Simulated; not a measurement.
Reaction (formal exchange of groups at the Se–C bond): `C=C(C)[SeH]` + `FC1C=N1` → `FC1([SeH])C=N1` + `C=CC`

Program: an electronic-structure code. Geometries: PBE0-D4/def2-TZVP. ΔE: electronic, gas phase. CBS: MP2 limit from def2 TZ/QZ plus the TZ coupled-cluster correction, frozen cores. Functionals use def2-TZVPP. B3LYP here is the variant with VWN-RPA as its local correlation; programs differ in this. For Se outer-core shells are correlated without core-valence functions, which leaves a few kJ/mol of doubt a bond. Scalar relativity is left out up to krypton. Each species was taken in one conformer, which may not be the lowest.

```json
{"level": "r2SCAN-D4", "ΔE (kcal/mol)": "3.8"}
{"level": "PBE0-D4", "ΔE (kcal/mol)": "4.0"}
{"level": "B3LYP-D4", "ΔE (kcal/mol)": "3.6"}
{"level": "HF/def2-TZVPP", "ΔE (kcal/mol)": "3.6"}
{"level": "MP2/def2-TZVPP", "ΔE (kcal/mol)": "5.1"}
{"level": "CCSD(T)/def2-TZVPP", "ΔE (kcal/mol)": "4.4"}
{"level": "SCS-MP2/def2-QZVPP", "ΔE (kcal/mol)": "4.6"}
{"level": "MP2/CBS(def2)", "ΔE (kcal/mol)": "4.9"}
```

What does CCSD(T)/CBS give? (Estimate.)

The calculation gave: +4.2 kcal/mol. The listed levels differ from it by -0.4, -0.2, -0.6, -0.6, 0.9, 0.2, 0.4, 0.7 kcal/mol.

Largest T1 diagnostic among the species: 0.012.

In def2-TZVPP, CCSD(T) changes the Hartree–Fock value by +0.8 kcal/mol (the triples alone add +0.1 kcal/mol) and MP2 changes it by +1.5 kcal/mol.

CCSD(T)/CBS has its own doubt, a few kJ/mol and more with outer-core shells, so smaller differences from it don't rank the levels.

Wall times of runs on species here (6 to 10 atoms): PBE0-D4/def2-TZVPP single point (4 runs), 1.2 to 2.7 s each; r2SCAN-D4/def2-TZVPP single point (4 runs), 1.8 to 4.3 s each; PBE0-D4/def2-TZVP relaxation (4 runs), 13 to 24 s each; CCSD(T)/def2-TZVPP single point (4 runs), 11 to 95 s each. They ran on 2 to 4 threads of Arm Neoverse V1 or Arm Neoverse V2 (where recorded). Some hosts were shared, and the program was a development build.
